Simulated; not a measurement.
Program: an electronic-structure code. Geometries: PBE0-D4/def2-TZVP. ΔE: electronic, gas phase. CCSD(T)/CBS adds triple-zeta CCSD(T) − MP2 to the extrapolated MP2 energy (def2 sets, frozen cores). DFT in def2-TZVPP. HSE06 is defined as in plane-wave codes. For Se outer-core shells are correlated without core-valence functions, which leaves a few kJ/mol of doubt a bond. Scalar relativity is left out up to krypton. Each species was taken in one conformer, which may not be the lowest.

`C=C(C)B(C)F` + `C[SeH]` → `C[Se]B(C)F` + propene  (ligand exchange at a B–C bond)

`C=C(C)B(C)F`:

Cartesian coordinates in Å:
```
C -1.556 1.074 -0.806
C -0.458 0.532 -0.272
C 0.726 1.373 0.106
B -0.420 -1.012 -0.040
C 0.789 -1.777 0.588
F -1.498 -1.718 -0.400
H -2.408 0.461 -1.078
H -1.642 2.143 -0.991
H 1.625 1.056 -0.431
H 0.955 1.277 1.172
H 0.558 2.430 -0.111
H 0.631 -2.854 0.649
H 0.995 -1.398 1.596
H 1.704 -1.588 0.016
```

`C[SeH]`:

Cartesian coordinates in Å:
```
C -0.349 0.335 -0.253
Se 0.303 -0.742 1.235
H 0.360 1.124 -0.493
H -1.283 0.781 0.087
H -0.544 -0.290 -1.121
H 1.513 -1.208 0.547
```

`C[Se]B(C)F`:

Z-matrix (Å, degrees):
```
C
Se 1 1.950
H 1 1.087 2 110.4
H 1 1.088 2 106.4 3 -118.6
H 1 1.087 2 110.4 3 122.7
B 2 1.940 1 101.0 3 -60.3
F 6 1.334 2 114.2 1 179.7
C 6 1.559 2 127.0 1 0.3
H 8 1.096 6 108.9 2 113.7
H 8 1.089 6 115.0 2 -7.7
H 8 1.095 6 109.6 2 -130.5
```

`C=CC`:

Z-matrix (Å, degrees):
```
C
C 1 1.490
H 1 1.095 2 111.0
H 1 1.095 2 111.0 3 118.3
H 1 1.092 2 111.5 3 -120.8
C 2 1.325 1 125.1 3 120.8
H 2 1.088 1 116.2 3 -59.2
H 6 1.084 2 121.6 1 -180.0
H 6 1.086 2 121.4 1 0.0
```

```json
{"level": "BLYP-D4", "ΔE (kcal/mol)": "-12.3", "difference from CCSD(T)/CBS": "0.5"}
{"level": "r2SCAN-D4", "ΔE (kcal/mol)": "-13.0", "difference from CCSD(T)/CBS": "-0.2"}
{"level": "PBE0-D4", "ΔE (kcal/mol)": "-12.7", "difference from CCSD(T)/CBS": "0.1"}
{"level": "r2SCANh-D4", "ΔE (kcal/mol)": "-12.8", "difference from CCSD(T)/CBS": "0.0"}
{"level": "r2SCAN0-D4", "ΔE (kcal/mol)": "-12.6", "difference from CCSD(T)/CBS": "0.2"}
{"level": "HSE06-D4", "ΔE (kcal/mol)": "-12.8", "difference from CCSD(T)/CBS": "0.0"}
{"level": "CAM-B3LYP-D4", "ΔE (kcal/mol)": "-11.3", "difference from CCSD(T)/CBS": "1.5"}
{"level": "revPBE", "ΔE (kcal/mol)": "-13.6", "difference from CCSD(T)/CBS": "-0.8"}
{"level": "BLYP", "ΔE (kcal/mol)": "-12.4", "difference from CCSD(T)/CBS": "0.4"}
{"level": "r2SCANh", "ΔE (kcal/mol)": "-12.9", "difference from CCSD(T)/CBS": "-0.1"}
{"level": "r2SCAN0", "ΔE (kcal/mol)": "-12.7", "difference from CCSD(T)/CBS": "0.1"}
{"level": "CAM-B3LYP", "ΔE (kcal/mol)": "-11.3", "difference from CCSD(T)/CBS": "1.5"}
{"level": "HF/def2-TZVPP", "ΔE (kcal/mol)": "-10.7", "difference from CCSD(T)/CBS": "2.1"}
{"level": "CCSD/def2-TZVPP", "ΔE (kcal/mol)": "-12.0", "difference from CCSD(T)/CBS": "0.8"}
{"level": "CCSD(T)/def2-TZVPP", "ΔE (kcal/mol)": "-12.3", "difference from CCSD(T)/CBS": "0.5"}
{"level": "HF/def2-QZVPP", "ΔE (kcal/mol)": "-10.6", "difference from CCSD(T)/CBS": "2.2"}
{"level": "CCSD(T)/CBS", "ΔE (kcal/mol)": "-12.8", "difference from CCSD(T)/CBS": "0"}
```

Largest T1 diagnostic among the species: 0.011.

At CCSD(T), def2-SVP lies +1.6 kcal/mol from the extrapolated value and def2-TZVPP +0.5 kcal/mol. In def2-TZVPP, CCSD(T) changes the Hartree–Fock value by −1.6 kcal/mol (the triples alone add −0.3 kcal/mol) and MP2 changes it by −2.5 kcal/mol. From BLYP to BHLYP (50 % exact exchange), in def2-TZVPP and without D4, ΔE moves by +1.1 kcal/mol.

CCSD(T)/CBS has its own doubt, a few kJ/mol and more with outer-core shells, so smaller differences from it don't rank the levels.

Wall-clock times of runs on species here (6 to 14 atoms): BLYP-D4/def2-TZVPP single point (4 runs), 0.85 to 3.9 s each; CAM-B3LYP-D4/def2-TZVPP single point (4 runs), 1.4 to 7 s each; r2SCAN-D4/def2-TZVPP single point (4 runs), 1.8 to 9.5 s each; CCSD(T)/def2-SVP single point (4 runs), 0.85 to 19 s each; MP2/def2-QZVPP single point (4 runs), 7.5 to 51 s each; CCSD(T)/def2-TZVPP single point (4 runs), 11 s to 9.2 min each. They ran on 2 to 4 threads of Intel Xeon Platinum 8259CL (where recorded). Some hosts were shared, so the times are rough. The program was a development build.
